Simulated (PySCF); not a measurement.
Isomers C4H12N2Si:

A. `N(C=C)(C)N(C)[SiH3]`
B. SMILES C(C)(C)/C=N\N[SiH3]
C. SMILES N(/N=C(\CC)C)[SiH3]

Spectrum 1. 13C{1H} NMR (computed): δ 146.1 (CH), 24.3 (CH), 21.9 (CH3).

Spectrum 2. 13C{1H} NMR (computed): δ 150.4 (CH), 85.3 (CH2), 36.0 (CH3), 35.8 (CH3).

Spectrum 3. 13C{1H} NMR (computed): δ 145.1 (C), 27.9 (CH3), 23.1 (CH2), 10.7 (CH3).

PySCF 2.14 calculation with GFN2-xTB geometry and shieldings: GIAO PBE0/pcSseg-1; fast rotation and ring inversion assumed for equivalent nuclei, one conformer, isolated molecule, non-relativistic.

References, each an isolated molecule treated in the same way: 13C (σ = 186.93 ppm) against TMS. Shifts are as computed. Against solution values, carbons near 30 ppm lie about +3 ppm off and those near 130 ppm about +5 ppm. Of 1211 compounds with measured shifts, 218 miss one by over three times the rms of a fit or turn the order of signals round; such compounds aren't used in these exercises.

Question: Match each spectrum to its structure.

Answer: 1–B, 2–A, 3–C.

- Spectrum 1 (B): 3 13C signals; δC 24.3 is an sp3 CH; δC 21.9 is a methyl carbon.
- Spectrum 2 (A): 4 13C signals; δC 150.4 is an alkene carbon bearing nitrogen; δC 85.3 is a β carbon of an enol-ether or enamine type C=C.
- Spectrum 3 (C): 4 13C signals; δC 27.9 is a methyl carbon; δC 23.1 is an sp3 CH2.

Cost: 3 timed runs behind this (PBE0/pcSseg-1 NMR shielding; inputs of 19 atoms) took 28 to 97 s of wall time each, on one thread of Arm Neoverse V1 (where recorded). Some hosts were shared with other jobs.
